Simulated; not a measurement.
The numbers below are computed, except where a source is named.
Question: Coulomb parameter of the 4f shell of the europium ion Eu3+ in the model configuration [Xe] 4f4.5 6p1.5, as a second difference U = [E(n + 0.25) + E(n - 0.25) - 2 E(n)] / (0.25)^2 with all orbitals relaxed. "Bare": the charge of the atom changes with n. "Screened": the 6p shell takes up the change at fixed total charge, which measures U(4f,4f) + U(6p,6p) - 2 U(4f,6p). Code: a radial shooting solver on a logarithmic mesh with Libxc functionals. Model: Dirac Kohn-Sham, BLYP, spin-unpolarised, spherical densities, finite nucleus; open shells are shared between the two j in proportion to 2j + 1; Fermi nuclear charge, rms radius 5.1115 fm. Estimate both.

Answer: U(bare) = 20.475 eV, U(screened by 6p) = 10.314 eV.

Run times: 5 timed runs behind this needed 0.19 to 0.22 s of wall time each (median 0.2 s), on one thread (processor not recorded).
